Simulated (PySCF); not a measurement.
# Assignment exercise: C₇H₁₄N₂

Cartesian coordinates in Å; atom numbers follow the order of the lines, from 1:
```xyz
23

C    -1.083   -2.359    0.602
C    -0.025   -1.585    0.380
N    -0.048   -0.238    0.095
C    -1.280    0.385   -0.262
C    -2.135    0.951    0.839
C    -1.390    1.866   -0.081
N     1.102    0.419   -0.377
C     2.114    0.563    0.650
C     1.630   -0.132   -1.611
H    -0.954   -3.392    0.865
H    -2.091   -1.991    0.549
H     0.973   -1.995    0.461
H    -1.794   -0.063   -1.112
H    -1.773    0.843    1.850
H    -3.207    0.878    0.746
H    -0.520    2.376    0.301
H    -1.944    2.430   -0.815
H     1.639    0.920    1.561
H     2.839    1.303    0.313
H     2.649   -0.371    0.874
H     2.368    0.563   -2.008
H     0.817   -0.228   -2.328
H     2.107   -1.114   -1.483
```

Computational details: PBE0/pcSseg-1 with gauge-including orbitals, structure optimised with GFN2-xTB, in PySCF (one computed conformer, relativity neglected, fast rotation and ring inversion assumed for equivalent nuclei, in vacuum).

δ = σ(ref) − σ, references computed at the same level: ¹³C, ¹H vs TMS.

Question: Assign these signals to the numbered atoms. ¹³C{¹H} NMR (computed): δ 139.1 (CH), 84.6 (CH2), 46.1 (CH3), 33.7 (CH), 10.8 (CH2).

Answer: 
| δ (ppm) | atoms | environment | reason |
| --- | --- | --- | --- |
| 139.1 | C2 | alkene carbon bearing nitrogen | an sp2 carbon further deshielded by the attached heteroatom |
| 84.6 | C1 | β carbon of an enol-ether or enamine type C=C | the O or N lone pair pushes π density onto this β carbon and shields it |
| 46.1 | C8/C9 | methyl carbon bonded to N | deshielded by the electronegative neighbour |
| 33.7 | C4 | three-membered-ring carbon | pulled downfield by the heteroatom |
| 10.8 | C5/C6 | three-membered-ring carbon | – |

Question: Assign these signals to the numbered atoms. ¹H NMR (400 MHz, computed): δ 6.44 (m, 1H), 4.11 (m, 1H), 3.98 (m, 1H), 2.44 (s, 6H), 2.21 (m, 1H), 0.74 (m, 2H), 0.65 (m, 2H).

Answer: 
```tsv
δ (ppm)	atoms	environment	reason
6.44	H12	hydrogen on an alkene carbon bearing nitrogen	attached to an sp2 carbon and in the plane of the double bond
4.11	H11	hydrogen on a β carbon of an enol-ether or enamine type C=C	lone-pair donation from O or N shields it, upfield of ordinary alkene protons
3.98	H10	hydrogen on a β carbon of an enol-ether or enamine type C=C	–
2.44	H18/H19/H20/H21/H22/H23	hydrogen on a methyl carbon bonded to N	its carbon carries N, which withdraws density
2.21	H13	hydrogen on a three-membered-ring carbon	its carbon carries N, an electronegative neighbour
0.74	H14/H16	hydrogen on a three-membered-ring carbon	–
0.65	H15/H17	hydrogen on a three-membered-ring carbon	–
```

H14/H16 and H15/H17 lie closer than the usual error of such a calculation, so a measured spectrum could show them in the other order.

Shifts are as computed. Against solution values, carbons near 30 ppm lie about +3 ppm off and those near 130 ppm about +5 ppm. Of 1211 compounds with measured shifts, 218 miss one by over three times the rms of a fit or turn the order of signals round; such compounds aren't used in these exercises. No couplings were computed; multiplicities are counted from neighbouring protons, with m where these are inequivalent, close in shift, in a saturated or five-membered ring or joined by F or P, and br s for small geminal =CH2 splittings.

The PBE0/pcSseg-1 NMR shielding run behind this (23 atoms in its input) took 2.2 min (wall time) on one thread (processor not recorded).
